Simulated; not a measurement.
C4H6Cl4GeN2⁻, that is trans-Ge(NCMe)2Cl4 with one electron more. The state is a doublet with charge -1. Geometry PBE-D4/def2-SVP, that of the neutral singlet; atoms count from 1.

```xyz
17

Ge    0.005    0.003    0.009
N     0.752   -1.980    0.203
C     1.138   -3.074    0.288
C     1.619   -4.436    0.394
H     1.136   -4.942    1.253
H     2.717   -4.439    0.544
H     1.380   -4.994   -0.533
N    -0.743    1.984   -0.189
C    -1.136    3.074   -0.285
C    -1.626    4.432   -0.406
H    -1.251    4.888   -1.344
H    -1.277    5.037    0.454
H    -2.735    4.435   -0.423
Cl    0.773    0.501    2.066
Cl   -0.760   -0.499   -2.050
Cl   -1.957   -0.650    0.901
Cl    1.966    0.660   -0.882
```

The highest occupied level of the charge -1 doublet lies above zero (up to 1.52 eV). Energy differences put its binding near zero (0.03 eV; vertical, against the charge 0 singlet, at PBE0-D4/def2-TZVP), which leaves it undecided.

Question: Estimate the Mulliken populations from the PBE0/def2-TZVP orbitals of the program.

Answer: 
```
atom  charge (e)  spin (α − β)
 Ge1        0.88          0.44
  N2        0.08          0.05
  C3       -0.15          0.01
  C4       -0.25         -0.01
  H5        0.16          0.00
  H6        0.16          0.00
  H7        0.16          0.01
  N8        0.08          0.05
  C9       -0.15          0.01
 C10       -0.25         -0.01
 H11        0.16          0.00
 H12        0.16          0.00
 H13        0.16          0.00
Cl14       -0.55          0.11
Cl15       -0.55          0.12
Cl16       -0.55          0.11
Cl17       -0.55          0.11
```
Mulliken values depend strongly on the basis.

Question: Where does the spin sit?

Answer: Summed by element: Ge 0.44, N 0.10, C -0.01, H 0.02, Cl 0.46, of 1 unpaired in all. Largest on single atoms: Ge1 0.44, Cl15 0.12, Cl16 0.11.

Question: And the Mayer bond orders between heavy atoms (over 0.3)?

Answer: Ge1–N2 0.39 (2.13 Å); Ge1–N8 0.39 (2.13 Å); Ge1–Cl14 0.62 (2.25 Å); Ge1–Cl15 0.62 (2.25 Å); Ge1–Cl16 0.62 (2.25 Å); Ge1–Cl17 0.62 (2.25 Å); N2–C3 2.80 (1.16 Å); C3–C4 0.96 (1.45 Å); N8–C9 2.80 (1.16 Å); C9–C10 0.96 (1.45 Å).
